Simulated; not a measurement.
Reactions of CH6FGeN (`C[NH][GeH2][F]`).

Calculated with an electronic-structure code (gas phase, PBE0-D4/def2-TZVP geometries, no zero-point term in ΔE). CCSD(T)/CBS adds triple-zeta CCSD(T) − MP2 to the extrapolated MP2 energy (def2 sets, frozen cores). This one scheme is used for every species. DFT in def2-TZVPP. def2 core potentials past Kr. For Ge, I, Te outer-core shells are correlated without core-valence functions, which leaves a few kJ/mol of doubt a bond. Scalar relativity is left out up to krypton. One conformer a species, not always the lowest.

```json
{"reaction": "`C[NH][GeH2][F]` + `OB(F)O[SiH3]` → `COB(F)O[SiH3]` + `[NH2][GeH2][F]`", "r2SCAN-D4 (eV)": "0.11", "CCSD/CBS(def2) (eV)": "0.14", "CCSD(T)/CBS(def2) (eV)": "0.15"}
{"reaction": "`C[NH][GeH2][F]` + `NC(O)BF` → `N[CH](O)[GeH2][F]` + `CNBF`", "r2SCAN-D4 (eV)": "-1.11", "CCSD/CBS(def2) (eV)": "-1.08", "CCSD(T)/CBS(def2) (eV)": "-1.07"}
{"reaction": "`C[NH][GeH2][F]` + `BO` → `B[O][GeH2][F]` + CH₃NH₂", "r2SCAN-D4 (eV)": "-0.14", "CCSD/CBS(def2) (eV)": "-0.12", "CCSD(T)/CBS(def2) (eV)": "-0.11"}
{"reaction": "`C[NH][GeH2][F]` + H₂S → `[F][GeH2][SH]` + CH₃NH₂", "r2SCAN-D4 (eV)": "-0.34", "CCSD/CBS(def2) (eV)": "-0.26", "CCSD(T)/CBS(def2) (eV)": "-0.26"}
{"reaction": "`C[NH][GeH2][F]` + `O[SiH3]` → `[F][GeH2][O][SiH3]` + CH₃NH₂", "r2SCAN-D4 (eV)": "-0.33", "CCSD/CBS(def2) (eV)": "-0.33", "CCSD(T)/CBS(def2) (eV)": "-0.31"}
{"reaction": "`C[NH][GeH2][F]` + HI → `[F][GeH2][I]` + CH₃NH₂", "r2SCAN-D4 (eV)": "-0.65", "CCSD/CBS(def2) (eV)": "-0.60", "CCSD(T)/CBS(def2) (eV)": "-0.59"}
{"reaction": "`C[NH][GeH2][F]` + `CO[SiH2]S` → `CO[SiH2]SC` + `[NH2][GeH2][F]`", "r2SCAN-D4 (eV)": "-0.39", "CCSD/CBS(def2) (eV)": "-0.35", "CCSD(T)/CBS(def2) (eV)": "-0.37"}
{"reaction": "`C[NH][GeH2][F]` + `[CH3][Zn][TeH]` → `[CH3][Zn][Te][GeH2][F]` + CH₃NH₂", "r2SCAN-D4 (eV)": "-0.70", "CCSD/CBS(def2) (eV)": "-0.64", "CCSD(T)/CBS(def2) (eV)": "-0.66"}
```

Largest T1 diagnostic: 0.014, for `BO`.

Wall-clock times of runs on species here (2 to 13 atoms): PBE0-D4/def2-TZVPP single point (20 runs), 0.25 to 12 s each on 2 to 4 threads, plus one NVIDIA H100 GPU for 2 of the runs; PBE0-D4/def2-TZVP vibrational analysis (18 runs), 2.9 s to 4.2 min each on 2 to 4 threads, plus one NVIDIA H100 GPU for 3 of the runs. They ran on various AMD EPYC and Arm Neoverse processors (where recorded). Some hosts and some GPUs were shared, so the times are rough. The program was a development build.
